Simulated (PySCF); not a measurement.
PySCF input file for Ga2(mu-H)2(F)4 (F4Ga2H2), SMILES [F][GaH][F].[F][GaH][F] (of the two monomers; the molecule is their bridged dimer), neutral, multiplicity 1, TDDFT-M06-2X/def2-SVPD. The structure is a stationary point at TPSSh-D3(BJ)/def2-SVP. The isomer is the one that the SMILES or the coordinates give; other isomers of the formula were not compared.

```python
import numpy as np
from pyscf import gto, scf, dft, tdscf

mol = gto.M(
    atom='''
    Ga   -0.42237711    1.42421344    0.00000000
    Ga    0.42237711   -1.42421344    0.00000000
    H     1.89418959   -1.86208479    0.00000000
    F     1.02447106    2.40507324    0.00000000
    F     0.00000000    0.00000000    1.23393579
    H    -1.89418959    1.86208479    0.00000000
    F     0.00000000    0.00000000   -1.23393579
    F    -1.02447106   -2.40507324    0.00000000
    ''',
    basis='def2-SVPD',
    charge=0,
    spin=0,
    symmetry=True,
    max_memory=1600,
    verbose=4,
)
mf = dft.RKS(mol, xc='m06-2x').density_fit(auxbasis='def2-universal-jkfit')
mf.grids.level = 4
mf.conv_tol = 1e-9
mf.max_cycle = 100
mf.kernel()
mf.grids = dft.Grids(mol).set(level=2).build(with_non0tab=True)  # coarser grid for the response kernel
td = tdscf.TDDFT(mf)
td.singlet = True
td.nstates = 10
td.conv_tol = 1e-4
td.positive_eig_threshold = 1e-6
td.kernel(x0=td.get_init_guess(mf, 15))
td.analyze()
tt = tdscf.TDA(mf)
tt.singlet = False
tt.nstates = 4
tt.conv_tol = 1e-4
tt.positive_eig_threshold = 1e-6
tt.kernel(x0=tt.get_init_guess(mf, 9))
tt.analyze(verbose=3)
```

Log of the run:

```
PySCF version 2.14.0

[INPUT] verbose = 4
[INPUT] num. atoms = 8
[INPUT] num. electrons = 100
[INPUT] charge = 0
[INPUT] spin (= nelec alpha-beta = 2S) = 0
[INPUT] symmetry True subgroup None
[INPUT] Mole.unit = angstrom
[INPUT] Symbol           X                Y                Z      unit          X                Y                Z       unit  Magmom
[INPUT]  1 Ga    -0.422377110000   1.424213440000   0.000000000000 AA   -0.798177059185   2.691373344525   0.000000000000 Bohr   0.0
[INPUT]  2 Ga     0.422377110000  -1.424213440000   0.000000000000 AA    0.798177059185  -2.691373344525   0.000000000000 Bohr   0.0
[INPUT]  3 H      1.894189590000  -1.862084790000   0.000000000000 AA    3.579499553102  -3.518830273818   0.000000000000 Bohr   0.0
[INPUT]  4 F      1.024471060000   2.405073240000   0.000000000000 AA    1.935969725943   4.544929733120   0.000000000000 Bohr   0.0
[INPUT]  5 F      0.000000000000   0.000000000000   1.233935790000 AA    0.000000000000   0.000000000000   2.331800698399 Bohr   0.0
[INPUT]  6 H     -1.894189590000   1.862084790000   0.000000000000 AA   -3.579499553102   3.518830273818   0.000000000000 Bohr   0.0
[INPUT]  7 F      0.000000000000   0.000000000000  -1.233935790000 AA    0.000000000000   0.000000000000  -2.331800698399 Bohr   0.0
[INPUT]  8 F     -1.024471060000  -2.405073240000   0.000000000000 AA   -1.935969725943  -4.544929733120   0.000000000000 Bohr   0.0

nuclear repulsion = 848.476393745354
point group symmetry = C2h
symmetry origin: [0. 0. 0.]
symmetry axis x: [1.00000000e+00 1.02153572e-09 0.00000000e+00]
symmetry axis y: [-1.02153572e-09  1.00000000e+00  0.00000000e+00]
symmetry axis z: [0. 0. 1.]
num. orbitals of irrep Ag = 61
num. orbitals of irrep Bg = 31
num. orbitals of irrep Au = 34
num. orbitals of irrep Bu = 58
number of shells = 72
number of NR pGTOs = 312
number of NR cGTOs = 184
basis = def2-SVPD
ecp = {}


[settings echo left out]
init E= -4248.42555775016
HOMO (Bu) = -0.396879384863516  LUMO (Ag) = -0.0541585665145914  gap/eV = 9.32591
cycle= 1 E= -4249.41728570154  delta_E= -0.992  |g|= 1.01  |ddm|= 3.82
HOMO (Bu) = -0.347705524299707  LUMO (Au) = -0.0217626964485818  gap/eV = 8.86936
cycle= 2 E= -4249.31958033636  delta_E= 0.0977  |g|= 1.34  |ddm|= 1.94
HOMO (Bu) = -0.440478984134081  LUMO (Au) = -0.0124858411454651  gap/eV = 11.64629
cycle= 3 E= -4249.60179798577  delta_E= -0.282  |g|= 0.068  |ddm|= 0.992
HOMO (Bu) = -0.433164742849471  LUMO (Au) = -0.00858071777982383  gap/eV = 11.55352
cycle= 4 E= -4249.60233669202  delta_E= -0.000539  |g|= 0.0469  |ddm|= 0.0934
HOMO (Bu) = -0.431797943359773  LUMO (Au) = -0.00757137373925554  gap/eV = 11.54379
cycle= 5 E= -4249.60268722795  delta_E= -0.000351  |g|= 0.00633  |ddm|= 0.0414
HOMO (Bu) = -0.432256346796301  LUMO (Au) = -0.00788460977619465  gap/eV = 11.54774
cycle= 6 E= -4249.60269509433  delta_E= -7.87e-06  |g|= 0.0014  |ddm|= 0.00848
HOMO (Bu) = -0.432281045749385  LUMO (Au) = -0.00787734504477866  gap/eV = 11.54861
cycle= 7 E= -4249.60269546445  delta_E= -3.7e-07  |g|= 0.000735  |ddm|= 0.00186
HOMO (Bu) = -0.432298162569181  LUMO (Au) = -0.00789101505472933  gap/eV = 11.54871
cycle= 8 E= -4249.60269553238  delta_E= -6.79e-08  |g|= 8.75e-05  |ddm|= 0.000725
HOMO (Bu) = -0.432289103390098  LUMO (Au) = -0.00789259774736584  gap/eV = 11.54842
cycle= 9 E= -4249.60269553543  delta_E= -3.05e-09  |g|= 1.72e-05  |ddm|= 0.000192
HOMO (Bu) = -0.432288922964675  LUMO (Au) = -0.00789144437487499  gap/eV = 11.54844
cycle= 10 E= -4249.60269553557  delta_E= -1.41e-10  |g|= 2.75e-06  |ddm|= 4.64e-05
HOMO (Bu) = -0.432288714757686  LUMO (Au) = -0.0078914820423619  gap/eV = 11.54844
Extra cycle  E= -4249.60269553558  delta_E= -5.46e-12  |g|= 1.26e-06  |ddm|= 7.49e-06
converged SCF energy = -4249.60269553558
tot grids = 83744
Overwritten attributes  positive_eig_threshold  of <class 'pyscf.tdscf.rks.TDDFT'>


******** <class 'pyscf.tdscf.rks.TDDFT'> for <class 'pyscf.df.df_jk.DFSymAdaptedRKS'> ********
nstates = 10 singlet
deg_eia_thresh = 1.000e-03
wfnsym = None
conv_tol = 0.0001
eigh lindep = 1e-12
eigh level_shift = 0
eigh max_cycle = 100


Excitation energies (eV)
[ 8.6840064   9.09446347  9.22534278  9.2614752   9.57209897  9.59956845
  9.71541694  9.88952223  9.99979139 10.01999688]

** Singlet excitation energies and oscillator strengths **
Excited State   1:   Bg      8.68401 eV    142.77 nm  f=0.0000
      49 -> 54        0.24287
      50 -> 51       -0.65109
Excited State   2:   Au      9.09446 eV    136.33 nm  f=0.1857
      46 -> 52       -0.10383
      49 -> 51       -0.55768
      50 -> 54        0.38115
Excited State   3:   Bu      9.22534 eV    134.40 nm  f=0.5762
      45 -> 53        0.13819
      47 -> 52        0.21589
      49 -> 53        0.15524
      49 -> 57        0.17152
      50 -> 52       -0.53366
      50 -> 55       -0.22082
Excited State   4:   Ag      9.26148 eV    133.87 nm  f=0.0000
      45 -> 52       -0.25266
      47 -> 53       -0.16247
      47 -> 57       -0.11389
      49 -> 52       -0.31527
      49 -> 56        0.18415
      50 -> 53        0.40056
      50 -> 57        0.22168
Excited State   5:   Bu      9.57210 eV    129.53 nm  f=0.2351
      45 -> 53       -0.14201
      45 -> 57       -0.10570
      47 -> 52       -0.27400
      49 -> 53       -0.30874
      50 -> 52       -0.24417
      50 -> 55       -0.24538
      50 -> 56       -0.35005
Excited State   6:   Bg      9.59957 eV    129.16 nm  f=0.0000
      46 -> 53        0.31280
      46 -> 57        0.21195
      46 -> 68       -0.10613
      48 -> 52        0.51541
      48 -> 55        0.15669
      48 -> 56       -0.12519
      48 -> 62        0.10227
Excited State   7:   Au      9.71542 eV    127.62 nm  f=0.1085
      46 -> 52       -0.46185
      46 -> 55       -0.13322
      46 -> 56        0.14242
      48 -> 53       -0.34771
      48 -> 57       -0.22608
      48 -> 68        0.10786
      49 -> 51        0.13138
Excited State   8:   Ag      9.88952 eV    125.37 nm  f=0.0000
      49 -> 52        0.43900
      49 -> 55        0.26662
      49 -> 56        0.22918
      50 -> 53        0.38212
      50 -> 58        0.11819
Excited State   9:   Bu      9.99979 eV    123.99 nm  f=0.2595
      45 -> 53       -0.21163
      45 -> 57       -0.14309
      46 -> 54       -0.14738
      47 -> 52       -0.34432
      47 -> 55       -0.10453
      48 -> 51       -0.33400
      49 -> 53        0.20611
      50 -> 52       -0.12943
      50 -> 56        0.24945
Excited State  10:   Ag     10.02000 eV    123.74 nm  f=0.0000
      45 -> 52        0.38451
      45 -> 55        0.11694
      45 -> 56       -0.13285
      46 -> 51        0.20216
      47 -> 53        0.29397
      47 -> 57        0.19196
      48 -> 54        0.10916
      49 -> 52       -0.16073
      49 -> 55       -0.11905
      50 -> 53        0.15864
      50 -> 57        0.19360

** Transition electric dipole moments (AU) **
state          X           Y           Z        Dip. S.      Osc.
  1         0.0000     -0.0000      0.0000      0.0000      0.0000
  2         0.0000      0.0000     -0.9128      0.8332      0.1857
  3         1.4076     -0.7537     -0.0000      2.5493      0.5762
  4        -0.0000      0.0000      0.0000      0.0000      0.0000
  5         0.3417     -0.9412     -0.0000      1.0026      0.2351
  6         0.0000     -0.0000      0.0000      0.0000      0.0000
  7         0.0000      0.0000      0.6751      0.4557      0.1085
  8         0.0000     -0.0000     -0.0000      0.0000      0.0000
  9         0.5638      0.8610     -0.0000      1.0592      0.2595
 10         0.0000     -0.0000     -0.0000      0.0000      0.0000

** Transition velocity dipole moments (imaginary part, AU) **
state          X           Y           Z        Dip. S.      Osc.
  1         0.0000      0.0000     -0.0000      0.0000      0.0000
  2         0.0000     -0.0000     -0.3177      0.1009      0.2013
  3         0.5056     -0.2693      0.0000      0.3281      0.6452
  4         0.0000     -0.0000      0.0000      0.0000      0.0000
  5         0.1278     -0.3430     -0.0000      0.1340      0.2539
  6         0.0000      0.0000     -0.0000      0.0000      0.0000
  7         0.0000     -0.0000      0.2528      0.0639      0.1193
  8        -0.0000      0.0000     -0.0000      0.0000      0.0000
  9         0.2195      0.3320      0.0000      0.1584      0.2873
 10        -0.0000      0.0000     -0.0000      0.0000      0.0000

** Transition magnetic dipole moments (imaginary part, AU) **
state          X           Y           Z
  1        -1.7112     -2.0336     -0.0000
  2        -0.0000     -0.0000      0.0000
  3        -0.0000      0.0000      0.0000
  4         0.0000      0.0000     -2.6246
  5         0.0000     -0.0000     -0.0000
  6         1.2838     -0.3561     -0.0000
  7        -0.0000     -0.0000      0.0000
  8        -0.0000     -0.0000     -1.0093
  9         0.0000      0.0000      0.0000
 10        -0.0000     -0.0000     -1.2059
Overwritten attributes  positive_eig_threshold  of <class 'pyscf.tdscf.rks.TDA'>


******** <class 'pyscf.tdscf.rks.TDA'> for <class 'pyscf.df.df_jk.DFSymAdaptedRKS'> ********
nstates = 4 triplet
deg_eia_thresh = 1.000e-03
wfnsym = None
conv_tol = 0.0001
eigh lindep = 1e-12
eigh level_shift = 0
eigh max_cycle = 100


Excitation energies (eV)
[7.76441192 7.92071451 8.0695523  8.27618995]

** Triplet excitation energies and oscillator strengths **
Excited State   1:   Bu      7.76441 eV    159.68 nm  f=0.0000
Excited State   2:   Ag      7.92071 eV    156.53 nm  f=0.0000
Excited State   3:   Bg      8.06955 eV    153.64 nm  f=0.0000
Excited State   4:   Au      8.27619 eV    149.81 nm  f=0.0000
```

Self-consistency was reached.

Cost: about 40 core-minutes (a rough figure).
